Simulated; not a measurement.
Lr XVI, 88 electrons, occupied as [Hg] 5f8. All-electron calculation, Dirac Kohn-Sham, BLYP, spin-unpolarised, spherical densities, finite nucleus; open shells fill j = l - 1/2 first; Fermi nuclear charge, rms radius 5.95 fm (estimated from 0.836 A^(1/3) + 0.57 fm). Program: a radial shooting solver on a logarithmic mesh with Libxc functionals.

Spin-orbit splittings of the eigenvalues, e(l+1/2) - e(l-1/2), with zeta = 2 splitting/(2l+1) and mean radii in bohr:

shell  occ.  splitting (eV)  zeta (eV)  <r> j=l-1/2  <r> j=l+1/2
2p        6            6832       4555      0.03732      0.04918
3p        6            1620       1080       0.1149       0.1360
3d       10           303.6      121.5       0.1165       0.1225
4p        6           446.3      297.5       0.2618       0.3015
4d       10           77.84      31.13       0.2943       0.3055
4f       14           22.05      6.299       0.2866       0.2919
5p        6           121.4      80.93       0.5455       0.6233
5d       10           18.58      7.433       0.6663       0.6896
5f        8           3.823      1.092       0.8014       0.8138

Cost: the calculation behind this took 0.19 s of wall time on one thread (processor not recorded).
